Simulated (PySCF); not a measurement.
Al(H)2(OH)(HOMe) (CH7AlO2), SMILES CO.[OH][AlH2] (of its parts, which are bonded in the computed structure), neutral, multiplicity 1. Atoms are numbered in the order given.

```xyz
11

Al    -1.0804    -0.0065    -0.4327
H     -2.2443    -0.3429     0.6064
H     -1.1155    -0.6598    -1.8907
O     -0.3264     1.5568    -0.2650
H     -0.7529     2.2835     0.1970
C      1.6768    -0.4477     0.8031
O      0.5143    -1.0357     0.1886
H      1.9352    -0.9978     1.7200
H      1.4020     0.5906     1.0207
H      2.5221    -0.4524     0.0994
H      0.7336    -1.8188    -0.3348
```
Charge 0, spin multiplicity 1.

The structure is a stationary point at B3LYP-D3(BJ)/def2-SVP. The structure was generated by enumeration; whether it is a known compound was not checked.

Computed with PySCF with TDA-PBE/def2-SVPD.

Vertical excitations. 

Computed excitation energies, oscillator strengths and character:
| state | energy (eV) | λ (nm) | f | main pairs |
|---|---|---|---|---|
| S1 | 4.81 | 258 | 0.007 | HOMO→LUMO 99 % |
| S2 | 5.57 | 222 | 0.002 | HOMO→LUMO+1 99 % |
| S3 | 5.74 | 216 | 0.038 | HOMO−1→LUMO 98 % |
| S4 | 6.02 | 206 | 0.006 | HOMO−2→LUMO 98 % |
| S5 | 6.31 | 196 | 0.008 | HOMO→LUMO+2 97 % |
| S6 | 6.50 | 191 | 0.030 | HOMO−1→LUMO+1 96 % |
| S7 | 6.71 | 185 | 0.004 | HOMO→LUMO+3 90 % |
| S8 | 6.80 | 182 | 0.049 | HOMO→LUMO+4 96 % |
| S9 | 6.84 | 181 | 0.033 | HOMO−2→LUMO+1 93 % |
| S10 | 7.05 | 176 | 0.053 | HOMO→LUMO+5 83 % |
| T1 | 4.67 | 265 | 0 | HOMO→LUMO 99 % |
| T2 | 5.39 | 230 | 0 | HOMO→LUMO+1 98 % |
| T3 | 5.56 | 223 | 0 | HOMO−1→LUMO 99 % |
| T4 | 5.90 | 210 | 0 | HOMO−2→LUMO 99 % |
Triplets are in the Tamm–Dancoff approximation.
